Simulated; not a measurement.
Reaction (substitution at a C–Si bond): `CN[SiH2]CN` + `[OH][SbH2]` → `NC[O][SbH2]` + `CN[SiH3]`

Program: an electronic-structure code. Geometries: PBE0-D4/def2-TZVP. ΔE: electronic, gas phase. CCSD(T)/CBS is the MP2 limit (def2-TZVPP, def2-QZVPP) plus CCSD(T) − MP2 in def2-TZVPP, frozen cores. Functionals use def2-TZVPP. def2 core potentials past Kr. For Sb outer-core shells are correlated without core-valence functions, which leaves a few kJ/mol of doubt a bond. One conformer a species, not always the lowest.

```csv
level,ΔE (kcal/mol)
PBE-D4,8.1
PBE0-D4,8.6
ωB97X-V,8.2
B2PLYP,8.2
HF/def2-QZVPP,6.9
HF/CBS(def2),6.9
MP2/CBS(def2),10.2
CCSD/CBS(def2),9.6
```

**Question.** What does CCSD(T)/CBS give? (Estimate.)

**Answer.** Computed: +9.4 kcal/mol. The listed levels differ from it by -1.3, -0.8, -1.2, -1.2, -2.5, -2.5, 0.8, 0.2 kcal/mol.

Largest T1 diagnostic among the species: 0.014.

In def2-TZVPP, CCSD(T) changes the Hartree–Fock value by +1.8 kcal/mol (the triples alone add −0.2 kcal/mol) and MP2 changes it by +2.5 kcal/mol.

CCSD(T)/CBS has its own doubt, a few kJ/mol and more with outer-core shells, so smaller differences from it don't rank the levels.

Wall-clock times of runs on species here (5 to 15 atoms): PBE-D4/def2-TZVPP single point (4 runs), 1.2 to 4.6 s each; CCSD(T)/def2-TZVPP single point (4 runs), 12 s to 20 min each. They ran on 2 to 4 threads of Arm Neoverse V1 (where recorded). Some hosts were shared, and the program was a development build.
